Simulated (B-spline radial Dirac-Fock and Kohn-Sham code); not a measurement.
Method: relativistic Hartree-Fock (Dirac-Fock) wave functions, averaged over the configuration. Computed with a radial B-spline solver.

**Question.** This computed X-ray form factor belongs to an atom or ion in its tabulated ground configuration. Which?

```csv
sin θ/λ (Å⁻¹),f₀
0.1,8.999
0.4,8.982
0.45,8.978
0.7,8.946
1.2,8.842
1.4,8.786
1.8,8.650
2.5,8.343
3,8.077
```

**Answer.** Mt¹⁰⁰⁺, with 9 electrons in [He] 2s2 2p5. f₀ tends to the number of electrons as s goes to zero, which the first rows give only roughly, and the rate of fall reflects the nuclear charge, 109.

**Question.** This computed X-ray form factor belongs to an atom or ion in its tabulated ground configuration. Which?

```csv
sin θ/λ (Å⁻¹),f₀
0.1,83.451
0.15,81.610
0.3,73.217
0.35,69.930
0.45,63.352
0.5,60.224
0.7,49.587
0.9,41.848
4,10.089
```

**Answer.** Es¹⁴⁺, with 85 electrons in [Xe] 4f14 5d10 5f4 6s2 6p1. f₀ tends to the number of electrons as s goes to zero, which the first rows give only roughly, and the rate of fall reflects the nuclear charge, 99.

**Question.** This computed X-ray form factor belongs to an atom or ion in its tabulated ground configuration. Which?

| sin θ/λ (Å⁻¹) | f₀ |
| --- | --- |
| 0.05 | 38.858 |
| 0.1 | 38.439 |
| 0.2 | 36.847 |
| 0.25 | 35.738 |
| 0.45 | 30.176 |
| 0.5 | 28.710 |
| 1.2 | 15.636 |
| 1.8 | 10.159 |
| 2.5 | 6.477 |

**Answer.** Cs¹⁶⁺, with 39 electrons in [Kr] 4d3. f₀ tends to the number of electrons as s goes to zero, which the first rows give only roughly, and the rate of fall reflects the nuclear charge, 55.

**Question.** This computed X-ray form factor belongs to an atom or ion in its tabulated ground configuration. Which?

| sin θ/λ (Å⁻¹) | f₀ |
| --- | --- |
| 0.12 | 74.116 |
| 0.26 | 65.550 |
| 0.57 | 46.063 |
| 0.7 | 40.448 |
| 0.85 | 35.226 |
| 1.03 | 30.016 |
| 1.25 | 24.814 |
| 3.32 | 9.375 |
| 5.98 | 4.518 |

**Answer.** Bi⁶⁺, with 77 electrons in [Xe] 4f14 5d9. f₀ tends to the number of electrons as s goes to zero, which the first rows give only roughly, and the rate of fall reflects the nuclear charge, 83.
